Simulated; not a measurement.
## Redistribution: GeH2(CH3)Cl + GeH3I → GeH2(CH3)I + GeH3Cl

Species: GeH2(CH3)Cl, singlet; GeH3I `[GeH3][I]`, singlet; GeH2(CH3)I, singlet; GeH3Cl (chlorogermane) `[Cl][GeH3]`, singlet. The partners trade Cl for I; both sit on Ge, so the bond types are kept.

Shapes, held fixed at every level: PBE0-D4/def2-TZVP. Programs: an electronic-structure code. The zero-point and thermal change to 298 K, harmonic and unscaled (PBE0-D4/def2-TZVP), is +0.3 kJ/mol.

```tsv
level	kind	ΔH(298 K) (kJ/mol)	less CCSD(T)/def2-TZVPP	core time (sum over the molecules)
HF/def2-TZVPP	Hartree–Fock	+2.2	+0.8	–
r2SCAN-D4/def2-TZVPP	meta-GGA	+2.0	+0.6	32 s
B3LYP-D4/def2-TZVPP	global hybrid	+1.7	+0.3	30 s
BHLYP-D4/def2-TZVPP	global hybrid	+1.5	+0.1	23 s
PBE0-D4/def2-TZVPP	global hybrid	+1.8	+0.4	20 s
wB97X-V/def2-TZVPP	range-separated hybrid	+1.9	+0.5	50 s
MP2/def2-TZVPP	perturbation theory	+0.6	-0.8	–
CCSD(T)/def2-TZVPP	coupled cluster or CI	+1.4	0.0	7.7 min
```

The highest level, CCSD(T)/def2-TZVPP, gives ΔH(298 K) = +1.4 kJ/mol; the levels span +0.6 to +2.2. That is about zero within the method's error. The column of differences is taken from that level and isn't an error. No measured value is set beside it here. For atoms past krypton def2 sets carry core potentials with scalar relativity. Relativity is left out for Ge. Outer-core shells of Ge, I are correlated, in sets that cover them unevenly. Core time is wall time times threads, on shared x86 and Arm servers, and rough.

Run times: 28 timed runs behind this (inputs of 5 to 8 atoms) took 0.85 s to 1.7 min of wall time each (median 2.9 s), on 2 to 4 threads of Intel Xeon 6975P-C or Intel Xeon Platinum 8488C (where recorded). Of these: PBE0-D4/def2-TZVPP single point (4 runs), 0.85 to 3.5 s each; PBE0-D4/def2-TZVP vibrational analysis (4 runs), 13 s to 1.7 min each. The times give a sense of scale, and aren't a controlled comparison. Some hosts were shared, and the program was a development build.
